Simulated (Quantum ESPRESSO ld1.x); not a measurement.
U56+, 36 electrons, occupied as [Kr].

Calculated with ld1.x of Quantum ESPRESSO 7.5: scalar-relativistic Kohn-Sham, LDA (Slater exchange, Perdew-Zunger correlation), spin-polarised, spherical densities, point nucleus.

Energy parts (hartree):
part                      energy
total                 -25513.590
kinetic                30457.308
electron-nucleus      -60219.627
Hartree                 4578.959
exchange-correlation    -330.231

Orbitals (lengths in bohr, moments of r in powers of bohr; r(max) is where P^2 peaks):
orbital  occ.  eigenvalue (hartree)  r(max)
1s          2              -4379.46  0.0081
2s          2              -912.509   0.048
2p          6              -777.486   0.041
3s          2              -311.794   0.136
3p          6              -273.990   0.138
3d         10              -242.516   0.112
4s          2              -148.258   0.287
4p          6              -134.239   0.301

The highest occupied level is 4p at -3652.8 eV. Summed over all electrons, <r^2> = 1.266 bohr^2, which gives a Langevin (diamagnetic) susceptibility term of -1 x 10^-6 cm^3/mol. The density falls to 0.001 e/bohr^3 at r = 0.80 bohr. For comparison, the ionisation energy in NIST's Atomic Spectra Database is 3602 eV (theoretical). In exact Kohn-Sham theory the highest level is minus the ionisation energy; the functional's error, spin-orbit coupling or QED terms that a run lacks, the filling of open shells and the uncertainty of a tabulated value can all part the two.

Beside tabulated values, note that scalar-relativistic runs lack spin-orbit coupling.

Timing: the run behind this needed 0.74 s of wall time on one thread (processor not recorded).
